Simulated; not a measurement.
**Energy profile**

The step: CH₄AlClO ([CH3][Al]([OH])[Cl]) + H₂ → CH₅AlO ([CH3][AlH][OH]) + HCl; bonds formed: Al1–H6, Cl2–H5; bonds broken: Al1–Cl2, H5–H6 (atoms numbered as in the saddle structure below).

```tsv
atom	x (Å)	y (Å)	z (Å)
Al1	-0.3686	-0.1444	0.2538
Cl2	1.8742	-0.5029	1.5432
C3	0.1548	0.5745	-1.4644
O4	-1.4036	0.7166	1.2839
H5	0.9581	-1.4513	1.1656
H6	-0.2614	-1.7640	0.5352
H7	0.9997	0.0279	-1.8900
H8	0.4405	1.6259	-1.3733
H9	-0.6717	0.5207	-2.1792
H10	-1.7219	0.3968	2.1253
```

Electronic energies by CCSD(T) at an estimated basis limit (MP2 extrapolated from triple and quadruple zeta, plus CCSD(T) − MP2 in triple zeta), on PBE0-D4/def2-TZVP structures; CH6AlClO, singlet; no counterpoise correction. Computed with an electronic-structure code (basis: def2-TZVPP and def2-QZVPP); correlated methods freeze the cores. Extrapolation: Hartree–Fock as exp(−7.88 √X), correlation as X^−2.97.

Q: Give the profile in kcal/mol, counted from the separated reactants. (To be estimated.)

A: The calculation gives:
```tsv
point	kcal/mol
separated: CH4AlClO (linked as [CH3][Al]([OH])[Cl]; Al1, Cl2, C3, O4, H7, H8, H9, H10; singlet) + H2 (H5, H6; singlet)	0.00
start structure	-1.49
saddle	36.85
end structure	32.65
separated: CH5AlO (linked as [CH3][AlH][OH]; Al1, C3, O4, H6, H7, H8, H9, H10; singlet) + HCl (Cl2, H5; singlet)	37.27
```

No T1 diagnostic of these runs exceeds 0.012.

For scale, one of the runs: CCSD(T)/def2-TZVPP, 230 basis functions, launched by `dft run in.yaml --threads 4 --pin off --events-out ev --progress --plain --max-ram 9574MiB`. Time: 79 s of wall clock on 4 CPU threads of an Arm Neoverse V1; the host was shared. Peak host memory: 3.8 GiB.
